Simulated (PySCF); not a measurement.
PySCF input (TPSSh/def2-TZVPD):

```python
from pyscf import gto, scf, dft

mol = gto.M(
    atom='''
    C    -1.16288243   -0.16046339   -0.48978034
    C     0.27859612   -0.13997124   -0.19633889
    Cl    0.91530387    1.56612668   -0.20792703
    Cl    1.11900840   -1.07001425   -1.47020717
    Cl    0.64798269   -0.85273675    1.40864495
    Cl   -2.28122760    0.48689446    0.59856049
    H    -1.51242710   -0.41198434   -1.47749531
    ''',
    basis='def2-tzvpd',
    charge=0,
    spin=1,
    verbose=4,
)

mf = dft.UKS(mol, xc='tpssh').density_fit(auxbasis='def2-universal-jkfit')
mf.grids.level = 3
mf.conv_tol = 1e-9
mf.max_cycle = 100
mf.max_memory = 1500
mf.kernel()
if not mf.converged:
    mf = mf.newton()
    mf.kernel(mf.make_rdm1())
for _ in range(2):
    mo, _, stable, _ = mf.stability(return_status=True)
    if stable:
        break
    mf.kernel(mf.make_rdm1(mo, mf.mo_occ))
mf.analyze()
```

Output:

```
PySCF version 2.14.0

[INPUT] verbose = 4
[INPUT] num. atoms = 7
[INPUT] num. electrons = 81
[INPUT] charge = 0
[INPUT] spin (= nelec alpha-beta = 2S) = 1
[INPUT] symmetry False subgroup None
[INPUT] Mole.unit = angstrom
[INPUT] Symbol           X                Y                Z      unit          X                Y                Z       unit  Magmom
[INPUT]  1 C     -1.162882430000  -0.160463390000  -0.489780340000 AA   -2.197529307769  -0.303231860119  -0.925550703796 Bohr   0.0
[INPUT]  2 C      0.278596120000  -0.139971240000  -0.196338890000 AA    0.526470366166  -0.264507308916  -0.371026729701 Bohr   0.0
[INPUT]  3 Cl     0.915303870000   1.566126680000  -0.207927030000 AA    1.729673635055   2.959550501574  -0.392925140594 Bohr   0.0
[INPUT]  4 Cl     1.119008400000  -1.070014250000  -1.470207170000 AA    2.114619407088  -2.022033881882  -2.778288897672 Bohr   0.0
[INPUT]  5 Cl     0.647982690000  -0.852736750000   1.408644950000 AA    1.224509817559  -1.611438913852   2.661953162252 Bohr   0.0
[INPUT]  6 Cl    -2.281227600000   0.486894460000   0.598560490000 AA   -4.310895391799   0.920097180968   1.131115395085 Bohr   0.0
[INPUT]  7 H     -1.512427100000  -0.411984340000  -1.477495310000 AA   -2.858073002370  -0.778537570210  -2.792061486229 Bohr   0.0

nuclear repulsion = 513.933778093377
number of shells = 95
number of NR pGTOs = 403
number of NR cGTOs = 267
basis = def2-tzvpd
ecp = {}

******** <class 'pyscf.df.df_jk.DFUKS'> ********
method = DFUKS
initial guess = minao
damping factor = 0
level_shift factor = 0
DIIS = <class 'pyscf.scf.diis.CDIIS'>
diis_start_cycle = 1
diis_space = 8
diis_damp = 0
SCF conv_tol = 1e-09
SCF conv_tol_grad = None
SCF max_cycles = 100
direct_scf = False
number electrons alpha = 41  beta = 40
XC library pyscf.dft.libxc version 7.1.2
    S. Lehtola, C. Steigemann, M. J. T. Oliveira, and M. A. L. Marques,  SoftwareX 7, 1–5 (2018)
XC functionals = tpssh
    V. N. Staroverov, G. E. Scuseria, J. Tao, and J. P. Perdew,  J. Chem. Phys. 119, 12129 (2003)
radial grids:
    Treutler-Ahlrichs [JCP 102, 346 (1995); DOI:10.1063/1.469408] (M4) radial grids

becke partition: Becke, JCP 88, 2547 (1988); DOI:10.1063/1.454033
pruning grids: <function nwchem_prune>
grids dens level: 3
symmetrized grids: False
atomic radii adjust function: <function treutler_atomic_radii_adjust>
small_rho_cutoff = 0
Set gradient conv threshold to 3.16228e-05
tot grids = 113568
******** <class 'pyscf.df.df.DF'> ********
auxbasis = def2-universal-jkfit
init E= -1918.34772692821
  alpha nocc = 41  HOMO = -0.192531306886131  LUMO = -0.0798414169369366
  beta  nocc = 40  HOMO = -0.325400152599549  LUMO = -0.192531306886121

[...]
  beta  nocc = 40  HOMO = -0.298716736838489  LUMO = -0.131706617595242
  HOMO = -0.236141522909  LUMO = -0.131706617595  gap/eV = 2.84182
Extra cycle  E= -1917.69320251027  delta_E= -1.36e-12  |g|= 9.33e-06  |ddm|= 1.91e-05
converged SCF energy = -1917.69320251027  <S^2> = 0.7563304  2S+1 = 2.0063204
uhf_internal: lowest eigs of H = [0.28479417 0.28893977 0.3077823 ]
<class 'pyscf.df.df_jk.DFUKS'> wavefunction is stable in the internal stability analysis
**** SCF Summaries ****
Total Energy =                       -1917.693202510271476
Nuclear Repulsion Energy =             513.933778093377441
One-electron Energy =                -3668.867079780675340
Two-electron Energy =                 1237.240099177026650
Two-electron Coulomb Energy =         1361.522054403759512
DFT Exchange-Correlation Energy =     -124.281955226732890
HOMO-LUMO gap [eV] =                     2.841818522452827
**** MO energy ****
                             alpha | beta                alpha | beta
MO #1   energy= -101.419347842101  | -101.418490946969  occ= 1 | 1
MO #2   energy= -101.407801667711  | -101.407756361542  occ= 1 | 1
MO #3   energy= -101.40211744525   | -101.401770273653  occ= 1 | 1
MO #4   energy= -101.398267469313  | -101.397525304294  occ= 1 | 1
MO #5   energy= -10.3161355074967  | -10.3170686656435  occ= 1 | 1
MO #6   energy= -10.2201731738     | -10.2055535679632  occ= 1 | 1
MO #7   energy= -9.41996036237433  | -9.41924251331974  occ= 1 | 1
MO #8   energy= -9.40917529519979  | -9.40913850748341  occ= 1 | 1
MO #9   energy= -9.40345901639694  | -9.40316634617552  occ= 1 | 1
MO #10  energy= -9.39950163488834  | -9.39887587793889  occ= 1 | 1
MO #11  energy= -7.16754766438695  | -7.16755423898824  occ= 1 | 1
MO #12  energy= -7.16057649455931  | -7.15807390036883  occ= 1 | 1
MO #13  energy= -7.15809946129743  | -7.15764557145415  occ= 1 | 1
MO #14  energy= -7.15786565886273  | -7.15743253906369  occ= 1 | 1
MO #15  energy= -7.15262193677776  | -7.15187959530569  occ= 1 | 1
MO #16  energy= -7.1488187695166   | -7.14737410450747  occ= 1 | 1
MO #17  energy= -7.147434287972    | -7.14727065934333  occ= 1 | 1
MO #18  energy= -7.14735953265661  | -7.1471630649176   occ= 1 | 1
MO #19  energy= -7.14172100184359  | -7.14143417317329  occ= 1 | 1
MO #20  energy= -7.14160355422494  | -7.14129183025766  occ= 1 | 1
MO #21  energy= -7.13793094776238  | -7.13723052225911  occ= 1 | 1
MO #22  energy= -7.13762438010195  | -7.13711171165153  occ= 1 | 1
MO #23  energy= -0.940339971346983 | -0.934735168175255 occ= 1 | 1
MO #24  energy= -0.879636743892771 | -0.872925099514809 occ= 1 | 1
MO #25  energy= -0.825431903672663 | -0.824094031801564 occ= 1 | 1
MO #26  energy= -0.818735295276019 | -0.815058088847744 occ= 1 | 1
MO #27  energy= -0.718407676384221 | -0.701445537951226 occ= 1 | 1
MO #28  energy= -0.589364875318665 | -0.57985183942986  occ= 1 | 1
MO #29  energy= -0.506147243228618 | -0.502503839756686 occ= 1 | 1
MO #30  energy= -0.48645486722147  | -0.481519617420364 occ= 1 | 1
MO #31  energy= -0.478615680418562 | -0.467595242943505 occ= 1 | 1
MO #32  energy= -0.436438297103091 | -0.433773052890629 occ= 1 | 1
MO #33  energy= -0.390888899772992 | -0.368552634307473 occ= 1 | 1
MO #34  energy= -0.348197505227323 | -0.346253349092661 occ= 1 | 1
MO #35  energy= -0.344680773302422 | -0.340778746935315 occ= 1 | 1
MO #36  energy= -0.337990005503398 | -0.335727067418736 occ= 1 | 1
MO #37  energy= -0.326398419643699 | -0.322950864123718 occ= 1 | 1
MO #38  energy= -0.313961875688354 | -0.31331067422411  occ= 1 | 1
MO #39  energy= -0.312618087339726 | -0.310373202304342 occ= 1 | 1
MO #40  energy= -0.299864655060956 | -0.298716736838489 occ= 1 | 1
MO #41  energy= -0.236141522908927 | -0.131706617595242 occ= 1 | 0
MO #42  energy= -0.0676786125088304 | -0.0661195952741746 occ= 0 | 0
MO #43  energy= -0.0428960158156738 | -0.0399560278475254 occ= 0 | 0
MO #44  energy= -0.0159255271241245 | -0.00476161794322705 occ= 0 | 0
MO #45  energy= -0.00489071959191407 | 0.00347945174539131 occ= 0 | 0
MO #46  energy= 0.00561872521838094 | 0.00928705380281823 occ= 0 | 0
MO #47  energy= 0.0224706977007592 | 0.0235324899657312 occ= 0 | 0
MO #48  energy= 0.0268273292718196 | 0.028364825878489  occ= 0 | 0
MO #49  energy= 0.0287314314370667 | 0.0314268183461782 occ= 0 | 0
MO #50  energy= 0.0538858071426323 | 0.0562337842531526 occ= 0 | 0
MO #51  energy= 0.0559371250172697 | 0.0574455643569488 occ= 0 | 0
MO #52  energy= 0.0567127368627919 | 0.0580649753695191 occ= 0 | 0
MO #53  energy= 0.063427385530464  | 0.0676559720187794 occ= 0 | 0
MO #54  energy= 0.0704983407087962 | 0.0744944175775664 occ= 0 | 0
MO #55  energy= 0.0854519409592244 | 0.0872558710500771 occ= 0 | 0
MO #56  energy= 0.0907169969034621 | 0.0922901332620628 occ= 0 | 0
MO #57  energy= 0.0923630387484486 | 0.0938908048671325 occ= 0 | 0
MO #58  energy= 0.0978064604342306 | 0.0986829386658829 occ= 0 | 0
MO #59  energy= 0.100808973593213  | 0.104435232934665  occ= 0 | 0
MO #60  energy= 0.116672693333451  | 0.118748577711898  occ= 0 | 0
MO #61  energy= 0.128415340675296  | 0.129496829490144  occ= 0 | 0
MO #62  energy= 0.137059797617563  | 0.139537666209393  occ= 0 | 0
MO #63  energy= 0.13929403257855   | 0.142930088590345  occ= 0 | 0
MO #64  energy= 0.153376051894461  | 0.158115534620806  occ= 0 | 0
MO #65  energy= 0.167242182133676  | 0.168594470642715  occ= 0 | 0
MO #66  energy= 0.176059064450357  | 0.178715288024761  occ= 0 | 0
MO #67  energy= 0.18065515017407   | 0.183184777168829  occ= 0 | 0
MO #68  energy= 0.194300340146221  | 0.198388272977176  occ= 0 | 0
MO #69  energy= 0.196262997491791  | 0.20129827165933   occ= 0 | 0
MO #70  energy= 0.200379529704059  | 0.202890245049564  occ= 0 | 0
MO #71  energy= 0.210333776154693  | 0.212108615511311  occ= 0 | 0
MO #72  energy= 0.215180563733356  | 0.220308932818148  occ= 0 | 0
MO #73  energy= 0.219481995111318  | 0.221952887405253  occ= 0 | 0
MO #74  energy= 0.225123961591025  | 0.228434801930957  occ= 0 | 0
MO #75  energy= 0.229535940100636  | 0.233241213695759  occ= 0 | 0
MO #76  energy= 0.243059860973522  | 0.245238266988423  occ= 0 | 0
MO #77  energy= 0.250676855486057  | 0.252875553958745  occ= 0 | 0
MO #78  energy= 0.255056465724077  | 0.258540885872123  occ= 0 | 0
MO #79  energy= 0.261981997841686  | 0.264360547262657  occ= 0 | 0
MO #80  energy= 0.273472157546026  | 0.274946980492415  occ= 0 | 0
MO #81  energy= 0.27774767746695   | 0.282458900567342  occ= 0 | 0
MO #82  energy= 0.28150580250281   | 0.284441677651854  occ= 0 | 0
MO #83  energy= 0.285931877113554  | 0.289346211803813  occ= 0 | 0
MO #84  energy= 0.292773348350495  | 0.296258342815002  occ= 0 | 0
MO #85  energy= 0.295186872501079  | 0.298013930032417  occ= 0 | 0
MO #86  energy= 0.297011304256594  | 0.299166259635613  occ= 0 | 0
MO #87  energy= 0.301102569906436  | 0.305499720934509  occ= 0 | 0
MO #88  energy= 0.305297672195859  | 0.309490087033098  occ= 0 | 0
MO #89  energy= 0.322453961690031  | 0.325879555286229  occ= 0 | 0
MO #90  energy= 0.343810773473166  | 0.349145217297622  occ= 0 | 0
MO #91  energy= 0.358123508957593  | 0.361090955663366  occ= 0 | 0
MO #92  energy= 0.375128576733938  | 0.377247304740261  occ= 0 | 0
MO #93  energy= 0.380295049541701  | 0.383195095497475  occ= 0 | 0
MO #94  energy= 0.390928755216016  | 0.393372824501193  occ= 0 | 0
MO #95  energy= 0.39562462285555   | 0.400032962300384  occ= 0 | 0
MO #96  energy= 0.405681902873185  | 0.414048552722629  occ= 0 | 0
MO #97  energy= 0.434244312772574  | 0.436706212164872  occ= 0 | 0
MO #98  energy= 0.441646982663949  | 0.443594617268025  occ= 0 | 0
MO #99  energy= 0.448685818763396  | 0.451627745945487  occ= 0 | 0
MO #100 energy= 0.454914283650803  | 0.458551595834823  occ= 0 | 0
MO #101 energy= 0.473273566531322  | 0.475929523211712  occ= 0 | 0
MO #102 energy= 0.488895741217739  | 0.493851466296911  occ= 0 | 0
MO #103 energy= 0.493688006123508  | 0.500020366661564  occ= 0 | 0
MO #104 energy= 0.49912968532396   | 0.505911446434988  occ= 0 | 0
[...]
```
